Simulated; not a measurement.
All-electron atom: O III in [He] 2s2 2p1.5 3p0.5 (fractional occupations, a model configuration).

Method: non-relativistic Kohn-Sham, revPBE, spin-unpolarised, spherical densities, point nucleus; computed with a radial shooting solver on a logarithmic mesh with Libxc functionals.

Energy parts (eV):
total: -1974.320
kinetic: 1970.491
electron-nucleus: -4436.890
Hartree: 685.742
exchange-correlation: -193.663

Orbitals (lengths in bohr, moments of r in powers of bohr; r(90%) holds 90 % of the orbital's charge):
orbital  occ.  eigenvalue (eV)    <r^2>  r(90%)
1s          2        -566.4626  0.05359   0.357
2s          2         -63.9850    1.198    1.57
2p        1.5         -49.0099    1.156    1.60
3s          0         -16.6116    10.57    4.48
3p        0.5         -13.4547    12.71    4.95
3d          0          -9.8807    14.60    5.47

The highest occupied level is 3p at -13.455 eV. The configuration is held as typed, so some empty levels lie below it. Summed over all electrons, <r^2> = 10.59 bohr^2, which gives a Langevin (diamagnetic) susceptibility term of -8.39 x 10^-6 cm^3/mol.

Cost: the run behind this took 0.06 s of wall time on one thread (processor not recorded).
